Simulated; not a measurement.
Numerical settings for the polonium ion Po33+, [Kr] 4d10 4f5. Calculated with a radial shooting solver on a logarithmic mesh with Libxc functionals: Dirac Kohn-Sham, PBEsol, spin-unpolarised, spherical densities, point nucleus; open shells are shared between the two j in proportion to 2j + 1. The defaults (mesh step 0.008 in ln r, mesh end at 40 bohr or more with all orbitals vanishing there, Anderson mixing 0.5 over 9 steps, a residual threshold with the energy settled to 1e-9 hartree or 1e-11 of itself, here a cap of 66 iterations) give E = -21670.744 hartree and 4f7/2 at -1260.4 eV in 14 iterations. Run on one thread of a shared host, so times are rough (Arm Neoverse N1): 0.17 s of CPU time, 0.17 s wall, 14 iterations on 2476 mesh points. Changes against that run (0 stands for a change within the tolerance of the run):

setting                    iterations  converged  E (mhartree)  e(4f7/2) (meV)  CPU (s)
mesh step in ln r 0.12              4         no      diverged               -     0.01
mesh step in ln r 0.012            14        yes             0               0     0.12
mesh step in ln r 0.005            14        yes             0               0     0.26
residual threshold 1e-05            9        yes             0          +0.616     0.14
residual threshold 1e-13           19        yes             0               0      0.2
mixing 1                           10        yes             0               0     0.14
linear mixing, mixing 0.8          15        yes             0               0     0.17
linear mixing, mixing 0.5          32        yes             0               0     0.31
mixing history 20                  20        yes             0               0     0.22
iteration cap 5                     5         no        +0.466       -1.63e+03     0.07

No run marked as converged misses the energy by more than 1 mhartree. A mesh that ends early acts as a hard wall.
